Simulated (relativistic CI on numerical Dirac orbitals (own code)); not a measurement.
Sensitivity of the levels of Bk¹²⁺ to α and to the nuclear radius

Method of calculation: Dirac-Coulomb-Breit CI, KLI orbitals optimised for each configuration, derivatives by finite differences, unscaled Slater integrals, QED left out (own radial code, finite nucleus).

Configuration list (outside the closed core [Xe] 4f14 5d10): 5f3.6s2.6p2, 5f2.6s.6p4, 5f.6s2.6p3.7s. The list is cut by size and lacks configurations that can hold low levels.

With x = (α/α₀)² − 1 an excitation energy changes as ω = ω₀ + qx; K = 2q/ω₀ is the relative enhancement. Terms are leading LS components, so labels can repeat. The field-shift factor is F = δν/δ⟨r²⟩ for the transition from the lowest level.

Lowest level 5f3.6s2.6p2 4I°_9/2.

```tsv
Level	ω₀ (cm⁻¹)	q (cm⁻¹)	K	F (GHz/fm²)
5f3.6s2.6p2 4I°_11/2	15685.6	13750	1.75	3.59
5f3.6s2.6p2 4F°_3/2	18100.1	746	0.0824	0.9
5f3.6s2.6p2 4G°_5/2	26811.5	4862	0.363	1.57
5f3.6s2.6p2 4I°_13/2	27741.9	19510	1.41	5.88
5f3.6s2.6p2 2G°_9/2	27807.4	11280	0.811	4.32
5f3.6s2.6p2 4F°_5/2	32420.4	13300	0.821	3.74
5f3.6s2.6p2 6P°_3/2	32937.6	13440	0.816	4.64
5f3.6s2.6p2 2G°_7/2	33935.1	13600	0.801	4.83
5f3.6s2.6p2 4I°_15/2	37017.2	21110	1.14	6.98
5f3.6s2.6p2 4G°_7/2	39017.9	16440	0.843	4.42
5f3.6s2.6p2 2K°_13/2	45348.6	20770	0.916	7.36
5f3.6s2.6p2 4F°_9/2	45926.2	23260	1.01	7.24
5f3.6s2.6p2 2H°_11/2	46287.6	18840	0.814	6.78
```

At this charge energies of transitions that change n are usually good to better than 1 %, and those within a shell (Δn = 0) to a few per cent. Terms inside the open d or f shell come out 10 to 20 % too wide with unscaled integrals. Levels and lines within the n = 5 or 6 shells can be off by up to 10 % or somewhat more, and those that change n by about 2 %, since core polarisation is missing.
